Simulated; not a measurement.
Problem. Excited configurations of the radon ion Rn2+: one electron is placed in a higher orbital outside [Hg] 6p3. The ground configuration is [Hg] 6p4. All-electron calculation, Dirac Kohn-Sham, PBE, spin-unpolarised, spherical densities, point nucleus; open shells fill j = l - 1/2 first. Program: a radial shooting solver on a logarithmic mesh with Libxc functionals. Excitation = E - E(ground); binding = E(ion) - E, where the ion is the core of charge +3; n* = 3/sqrt(2 binding) in atomic units, and the quantum defect is n - n*.

| outer orbital | excitation (eV) | binding (eV) | n* | quantum defect | eigenvalue (eV) | <r> (bohr) |
|---|---|---|---|---|---|---|
| 5f5/2 | 17.625 | 10.485 | 3.417 | 1.583 | -7.127 | 3.337 |
| 6d3/2 | 13.067 | 15.043 | 2.853 | 3.147 | -11.822 | 3.366 |
| 6f5/2 | 21.361 | 6.749 | 4.260 | 1.740 | -5.476 | 7.189 |
| 7s1/2 | 12.436 | 15.674 | 2.795 | 4.205 | -13.174 | 4.100 |
| 7p1/2 | 15.474 | 12.636 | 3.113 | 3.887 | -10.583 | 4.774 |
| 7f5/2 | 23.534 | 4.576 | 5.173 | 1.827 | -3.825 | 11.72 |

Estimate the row for 7d3/2.

Solution. excitation (eV) 20.016; binding (eV) 8.094; n* 3.890; quantum defect 3.110; eigenvalue (eV) -6.795; <r> (bohr) 6.921. The Delta-SCF ionisation energy is 28.110 eV (NIST Atomic Spectra Database: 29 eV, semi-empirical). Self-interaction in the functional shifts the binding energies and quantum defects, so they are the method's values and not measured ones. Spin polarisation and multiplet splitting are left out, so open shells lie too high by an amount that depends on their filling.

Beside tabulated values, note that spin-unpolarised runs miss the spin-polarisation part of the exchange energy of open shells.

Run times: 9 timed runs behind this took 0.22 to 0.34 s of wall time each (median 0.26 s), on one thread (processor not recorded).
